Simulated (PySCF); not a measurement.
## How the electrostatic solvation energy scales with the dielectric constant

System: H$_{5}$GaO$_{3}$ (SMILES O.[OH][GaH][OH]), singlet, at a GFN2-xTB geometry (such geometries of metal compounds can be far from the true shape). Level: M062X/6-31G in PySCF. Sums are taken with unrounded values, so a last digit can differ.

IEF-PCM at a fixed geometry gives E(solvent) - E(gas) = -12.00 kcal/mol in dichloromethane (ε = 8.93). Other solvents: tetrahydrofuran (ε = 7.4257), chloroform (ε = 4.7113), toluene (ε = 2.3741).

### Question
Estimate the other solvents by scaling with f(ε) = (ε - 1)/(2ε + 1) (Onsager, for a dipole).

### Answer
f = 0.4205 for dichloromethane; each estimate is -12.00 × f(ε)/0.4205.
| solvent | f(ε) | estimate (kcal/mol) | IEF-PCM run (kcal/mol) |
|---|---|---|---|
| tetrahydrofuran | 0.4054 | -11.57 | -11.55 |
| chloroform | 0.3561 | -10.16 | -10.08 |
| toluene | 0.2390 | -6.82 | -6.67 |
The scaling leaves out higher multipoles, the cavity's shape and the solute's polarisation. Cavity and dispersion terms are in neither column.
